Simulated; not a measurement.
Reactions of CH3BO2, SMILES `OB1CO1`.

Isolated molecules relaxed with PBE0-D4/def2-TZVP; ΔE leaves out vibrations. CCSD(T)/CBS is the MP2 limit (def2-TZVPP, def2-QZVPP) plus CCSD(T) − MP2 in def2-TZVPP, frozen cores. This one scheme is used for every species. Elements past krypton have def2 core potentials. For W outer-core shells are correlated without core-valence functions, which leaves a few kJ/mol of doubt a bond. Each species was taken in one conformer, which may not be the lowest.

Order these by ΔE at CCSD(T)/CBS, lowest first. (Estimate.)
A. `OB1CO1` + H₂ → `B1CO1` + H₂O
B. `OB1CO1` + `[NH2][W](=[O])(=[O])[Cl]` → `NB1CO1` + `[O]=[W](=[O])([OH])[Cl]`
C. `OB1CO1` + `B[SiH](F)Cl` → `ClB1CO1` + `B[SiH](O)F`
D. `OB1CO1` + `BO` → `BOB1CO1` + H₂O
E. `OB1CO1` + `CC(F)[SiH3]` → `B1CO1` + `OCC(F)[SiH3]`
F. `OB1CO1` + `F[SiH]([SiH3])[SiH3]` → `[SiH3]B1CO1` + `O[SiH](F)[SiH3]`

B (-5.5 kJ/mol), F (+3.6 kJ/mol), D (+21.8 kJ/mol), C (+34.2 kJ/mol), A (+86.9 kJ/mol), E (+191.4 kJ/mol).

Largest T1 diagnostic: 0.022, for `[O]=[W](=[O])([OH])[Cl]`.

Wall-clock times of runs on species here: PBE0-D4/def2-TZVP vibrational analysis (16 runs), 0.15 s to 5 min each. They ran on 2 to 4 threads of various Arm Neoverse and Intel Xeon processors (where recorded). Some shared hosts; development build.
